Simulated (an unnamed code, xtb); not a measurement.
Species: sum formula TiH$_{3}$F, net charge 0, singlet state. SMILES: [F][TiH3]

Atoms: Ti1, F2, H3, H4, H5. Bonds: Ti1-F2, Ti1-H3, Ti1-H4, Ti1-H5.

Optimised bond lengths (Å) and angles (degrees) at several levels: GFN1-xTB with xtb; B3LYP-D3(BJ)/def2-TZVP with the unnamed code; wB97X-V/def2-TZVP with the unnamed code.

```csv
coordinate,GFN1-xTB,B3LYP-D3(BJ)/def2-TZVP,wB97X-V/def2-TZVP
Ti1-F2,1.673,1.744,1.735
Ti1-H3,1.621,1.693,1.686
F2-Ti1-H3,107.2,109.4,109.5
H3-Ti1-H4,111.7,109.5,109.4
```
